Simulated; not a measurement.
Reactions of `C=CO[SiH2]Br`.

Calculated with an electronic-structure code (gas phase, PBE0-D4/def2-TZVP geometries, no zero-point term in ΔE). CCSD(T)/CBS adds triple-zeta CCSD(T) − MP2 to the extrapolated MP2 energy (def2 sets, frozen cores). This one scheme is used for every species, atoms too. For atomizations the MP2-based limit and the directly extrapolated one differ by several kJ/mol either way, and by 10 to 25 for some Ge, Se and Sn compounds, so smaller differences from it don't rank the levels. DFT in def2-TZVPP. Open shells (•) are unrestricted, without spin–orbit coupling. Spin–orbit coupling would lower the free atoms: a little for C, O, Si; clearly for Br. Bonds to Br are less sure, by a few kJ/mol each and by 10 to 20 or more in all where they break to atoms, as the def2 sets lack core-valence functions. Scalar relativity is left out up to krypton. Each species was taken in one conformer, which may not be the lowest.

```csv
reaction,PBE-D4 (kJ/mol),HF/CBS(def2) (kJ/mol),CCSD(T)/CBS(def2) (kJ/mol)
`C=CO[SiH2]Br` → Br• + 2 C• + 5 H• + O• + Si•,3836,2771,3779
`C=CO[SiH2]Br` + `C#COC(C)F` → `C#CO[SiH2]Br` + `C=COC(C)F`,-9,-7,-12
`C=CO[SiH2]Br` + SiH₄ → `C=CO[SiH2][SiH3]` + HBr,94,126,112
`C=CO[SiH2]Br` + H–F → `C=CO[SiH2]F` + HBr,-41,-67,-45
`C=CO[SiH2]Br` → `Br[SiH]1CCO1`,-39,-7,-33
`C=CO[SiH2]Br` + CH₄ → `C=CO[SiH2]C` + HBr,98,110,102
`C=CO[SiH2]Br` → `[SiH3]O/C=C\Br`,152,169,163
```

Largest T1 diagnostic: 0.013, for `C=CO[SiH2][SiH3]`.

Wall-clock times of runs on species here (2 to 13 atoms): PBE-D4/def2-TZVPP single point (13 runs), 0.2 to 25 s each on 2 to 4 threads, plus one NVIDIA H100 GPU for one of the runs; CCSD(T)/def2-TZVPP single point (13 runs), 0.25 s to 7.3 min each on 2 to 4 threads, plus one NVIDIA H100 GPU for one of the runs. They ran on various AMD EPYC, Arm Neoverse and Intel Xeon processors (where recorded). Some hosts and some GPUs were shared with other jobs. The program was a development build.
